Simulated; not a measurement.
```yaml
crystal:
  periodic: [true, true, true]
  atoms:
    - {symbol: Tl, position_ang: [-2.340750, -0.787512, 1.844213]}
    - {symbol: Tl, position_ang: [1.968807, 0.330965, 1.100838]}
    - {symbol: Tl, position_ang: [-0.489570, 0.102319, -1.757232]}
    - {symbol: Cl, position_ang: [-0.998380, 1.516738, 0.530633]}
    - {symbol: Cl, position_ang: [2.046121, 0.714676, -1.828546]}
    - {symbol: Cl, position_ang: [-0.186228, -1.877175, 0.110093]}
basis:
  gaussian: {orbitals: def2-mTZVPP}
total_charge: 1
magnetization: {spin_polarized: true, initial_magnetization: 1}
hamiltonian: {xc: {name: wPBEh}}
scf: {omitted_lower_state_checks: [starts]}
output: {forces: true}
```

```sh
$ dft run in.yaml --threads 4 --pin off --events-out ev --progress --plain --max-ram 4787MiB
```

It prints (some lines left out):

```
Error: YAML parse error: error: line 2 column 3: crystal: missing field `lattice` (a structure is typed as `lattice` and `atoms`, a molecule's as `atoms` in Å alone, or read from a run's directory, `checkpoint`)
 --> <input>:2:3
1 | crystal:
2 |   periodic: [true, true, true]
3 |   atoms:
4 |     - {symbol: Tl, position_ang: [-2.340750, -0.787512, 1.844213]}
```

What is wrong with this run?

The species is marked periodic without a cell. The input was rejected before any iteration.

Timing: the calculation behind this (6 atoms in its input) lasted 0.05 s of wall time on 4 threads of Arm Neoverse V2. The host was shared, and the program was a development build.
